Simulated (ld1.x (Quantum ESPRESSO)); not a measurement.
## Pseudopotential generation for Po (Z = 84): ultrasoft, PBE, scalar-relativistic.

* Element: polonium (Po)
* Generator: ld1.x (Quantum ESPRESSO) 7.5
* Type: ultrasoft
* Functional: PBE
* Relativity: scalar-relativistic
* Frozen core: [Xe] 4f14
* Valence charge: 16
* Reference configuration: 5d10 6s2 6p1 (charge +3)
* Partial waves: 6s (bound): rcut 1.35, rcutus 1.50 bohr; 6s channel at -2.9 Ry: rcut 1.35, rcutus 1.50 bohr; 6p (bound): rcut 1.75, rcutus 1.90 bohr; 6p channel at -1.05 Ry: rcut 1.75, rcutus 1.90 bohr; 5d (bound): rcut 1.75, rcutus 1.95 bohr; 5d channel at -4.2 Ry: rcut 1.75, rcutus 1.95 bohr
* Local potential: all-electron potential smoothed inside 1.15 bohr (lloc = -1)
* Core correction: Bessel-smoothed model core inside 0.75 bohr
* Augmentation charge: PSQ, inside the norm-conserving radii

(1) Does the generator finish with these settings?

Answers

(1) No. ld1.x (Quantum ESPRESSO) 7.5 stopped with "chargeps: negative rho": the pseudo-density turned negative during the self-consistent test, most likely because a state had been found with a wrong node count and its wave set to zero before. Before that it printed "Warning: n=1, l=0 expected 0 nodes, found 1".

Time and hardware: the run behind this lasted 0.48 s of wall time on one thread (processor not recorded).
